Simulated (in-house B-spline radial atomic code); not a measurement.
Successive ionisation energies of californium; each step leads to the configuration of the next row (after the last: [Kr] 4d10 4f5/2(6)). Dirac energy differences include first-order Breit, QED and recoil terms. NIST's values go from ground level to ground level; the uncertainty of those that are theory runs from under 0.1 % in few-electron ions to several per cent in heavy many-electron ones. Computed with a B-spline radial code for spherical atoms: Dirac-Hartree-Fock, jj configuration that fills j = l - 1/2 first, finite nuclei.

A number in brackets counts the electrons of a j subshell.

| ion | configuration | ionisation energy (eV) | tabulated value (eV) | tabulated kind | computed minus tabulated (eV) | highest orbital | largest mean radius (bohr) |
| --- | --- | --- | --- | --- | --- | --- | --- |
| Cf27+ | [Xe] 4f14 5d3/2(3) | 778.4 | 778 | tabulated theory | 0.4 | 5d3/2 | 0.66633 |
| Cf28+ | [Xe] 4f14 5d3/2(2) | 812.6 | 814 | tabulated theory | -1.4 | 5d3/2 | 0.66109 |
| Cf29+ | [Xe] 4f14 5d3/2(1) | ? | ? | tabulated theory | ? | ? | ? |
| Cf30+ | [Xe] 4f14 | 1003.5 | 1010 | tabulated theory | -6.5 | 5p3/2 | 0.62621 |
| Cf31+ | [Kr] 4d10 4f14 5s2 5p1/2(2) 5p3/2(3) | 1040.0 | 1050 | tabulated theory | -10.0 | 5p3/2 | 0.62205 |
| Cf32+ | [Kr] 4d10 4f14 5s2 5p1/2(2) 5p3/2(2) | 1076.8 | 1090 | tabulated theory | -13.2 | 5p3/2 | 0.61834 |
| Cf33+ | [Kr] 4d10 4f14 5s2 5p1/2(2) 5p3/2(1) | 1114.0 | 1120 | tabulated theory | -6.0 | 5p3/2 | 0.61468 |
| Cf34+ | [Kr] 4d10 4f14 5s2 5p1/2(2) | 1258.3 | 1250 | tabulated theory | 8.3 | 5p1/2 | 0.5585 |
| Cf35+ | [Kr] 4d10 4f14 5s2 5p1/2(1) | 1301.0 | 1300 | tabulated theory | 1.0 | 5p1/2 | 0.55495 |
| Cf36+ | [Kr] 4d10 4f14 5s2 | ? | ? | tabulated theory | ? | ? | ? |
| Cf37+ | [Kr] 4d10 4f14 5s1 | 1459.0 | 1470 | tabulated theory | -11.0 | 5s1/2 | 0.54084 |
| Cf38+ | [Kr] 4d10 4f14 | 1743.9 | 1620 | tabulated theory | 123.9 | 4f7/2 | 0.31943 |
| Cf39+ | [Kr] 4d10 4f5/2(6) 4f7/2(7) | ? | ? | tabulated theory | ? | ? | ? |
| Cf40+ | [Kr] 4d10 4f5/2(6) 4f7/2(6) | 1887.9 | 1790 | tabulated theory | 97.9 | 4f7/2 | 0.31577 |
| Cf41+ | [Kr] 4d10 4f5/2(6) 4f7/2(5) | 1961.4 | 1880 | tabulated theory | 81.4 | 4f7/2 | 0.31396 |
| Cf42+ | [Kr] 4d10 4f5/2(6) 4f7/2(4) | 2036.0 | 1960 | tabulated theory | 76.0 | 4f7/2 | 0.31215 |
| Cf43+ | [Kr] 4d10 4f5/2(6) 4f7/2(3) | 2111.6 | 2050 | tabulated theory | 61.6 | 4f7/2 | 0.31036 |
| Cf44+ | [Kr] 4d10 4f5/2(6) 4f7/2(2) | 2188.2 | 2130 | tabulated theory | 58.2 | 4f7/2 | 0.30866 |
| Cf45+ | [Kr] 4d10 4f5/2(6) 4f7/2(1) | 2265.9 | 2220 | tabulated theory | 45.9 | 4f7/2 | 0.30726 |

(1) Fill in the row of Cf29+.

(2) Fill in the row of Cf36+.

(3) Fill in the row of Cf39+.

Answers

(1) ionisation energy (eV): 847.1; tabulated value (eV): 847; computed minus tabulated (eV): 0.1; highest orbital: 5d3/2; largest mean radius (bohr): 0.65596.

(2) ionisation energy (eV): 1415.1; tabulated value (eV): 1420; computed minus tabulated (eV): -4.9; highest orbital: 5s1/2; largest mean radius (bohr): 0.5439.

(3) ionisation energy (eV): 1815.4; tabulated value (eV): 1700; computed minus tabulated (eV): 115.4; highest orbital: 4f7/2; largest mean radius (bohr): 0.3176.

Cost: 20 timed runs behind this took 0.41 to 1.8 s of wall time each (median 0.98 s), on one thread (processor not recorded).
